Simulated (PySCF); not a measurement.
Ground-state electric properties of a mixed set of molecules.

All values: B3LYP/def2-SVPD (PySCF) at GFN2-xTB geometries, gas phase, one conformer each. Core orbitals are frozen in the response; Δα² is half the sum of the squared differences of the principal polarisabilities.

Question: Rank by polarisability anisotropy Δα, highest first.
A. `[H]/[P:6]=[P:5]\[C:3]([O:2][CH3:1])=[O:4]` with C1–O2–C3–O4 0°, O2–C3–P5–P6 180°
B. `[CH:1]#[C:2][P@:3]1(=[O:4])[CH:5]=[CH:6][CH2:7][CH2:8]1` with C2–P3–C5–C6 -95°, C5–C6–C7–C8 -17°, C6–C7–C8–P3 23°, C2–P3–C8–C7 86°
C. `[N:1]#[C:2][CH2:3][CH:4]=[C:5]=[O:6]` with C2–C3–C4–C5 -108°
D. `[CH3:1]/[CH:2]=[P:3]\[c:4]1[cH:5][cH:6][cH:7][o:8]1` with C2–P3–C4–C5 -175°
E. `[CH3:1]/[CH:2]=[P:3]/[c:4]1[cH:5][cH:6][o:7][cH:8]1` with C2–P3–C4–C5 32°

Answer: D (10.88 Å³), E (9.88 Å³), A (8.26 Å³), C (4.58 Å³), B (3.84 Å³).

Question: Rank by HOMO–LUMO gap, highest first.
A. `[H]/P=P\C(=O)OC`
B. `C1CC=C[P@]1(C#C)=O`
C. `C/C=P/c1ccoc1`
D. `C/C=P\C1=CC=CO1`
E. `N#CCC=C=O`

Answer: B (6.30 eV), E (5.35 eV), C (4.63 eV), D (4.33 eV), A (4.11 eV).

All values together:

```json
{"SMILES": "C/C=P\\c1ccco1", "formula": "C6H7OP", "μ (D)": "1.61", "HOMO (eV)": "-6.06", "LUMO (eV)": "-1.73", "α (Å³)": "15.55", "Δα (Å³)": "10.88", "electrons": "66", "α per electron (Å³)": "0.236"}
{"SMILES": "[H]/P=P\\C(=O)OC", "formula": "C2H4O2P2", "μ (D)": "2.09", "HOMO (eV)": "-7.45", "LUMO (eV)": "-3.34", "α (Å³)": "12.68", "Δα (Å³)": "8.26", "electrons": "62", "α per electron (Å³)": "0.205"}
{"SMILES": "C/C=P/c1ccoc1", "formula": "C6H7OP", "μ (D)": "1.47", "HOMO (eV)": "-6.26", "LUMO (eV)": "-1.63", "α (Å³)": "15.03", "Δα (Å³)": "9.88", "electrons": "66", "α per electron (Å³)": "0.228"}
{"SMILES": "N#CCC=C=O", "formula": "C4H3NO", "μ (D)": "3.32", "HOMO (eV)": "-7.35", "LUMO (eV)": "-2.00", "α (Å³)": "7.88", "Δα (Å³)": "4.58", "electrons": "42", "α per electron (Å³)": "0.188"}
{"SMILES": "C#C[P@]1(=O)C=CCC1", "formula": "C6H7OP", "μ (D)": "5.01", "HOMO (eV)": "-7.52", "LUMO (eV)": "-1.21", "α (Å³)": "13.31", "Δα (Å³)": "3.84", "electrons": "66", "α per electron (Å³)": "0.202"}
```

Conformers: `[CH3:1]/[CH:2]=[P:3]\[c:4]1[cH:5][cH:6][cH:7][o:8]1` with C2–P3–C4–C5 -175°; `[H]/[P:6]=[P:5]\[C:3]([O:2][CH3:1])=[O:4]` with C1–O2–C3–O4 0°, O2–C3–P5–P6 180°; `[CH3:1]/[CH:2]=[P:3]/[c:4]1[cH:5][cH:6][o:7][cH:8]1` with C2–P3–C4–C5 32°; `[N:1]#[C:2][CH2:3][CH:4]=[C:5]=[O:6]` with C2–C3–C4–C5 -108°; `[CH:1]#[C:2][P@:3]1(=[O:4])[CH:5]=[CH:6][CH2:7][CH2:8]1` with C2–P3–C5–C6 -95°, C5–C6–C7–C8 -17°, C6–C7–C8–P3 23°, C2–P3–C8–C7 86°.

Cost: 5 timed runs behind this (TDDFT B3LYP/def2-SVPD; inputs of 9 to 15 atoms) took 12 s to 2.1 min of wall time each (median 28 s), on one thread of Arm Neoverse V1 or Intel Xeon 6975P-C (where recorded). Some hosts were shared with other jobs.
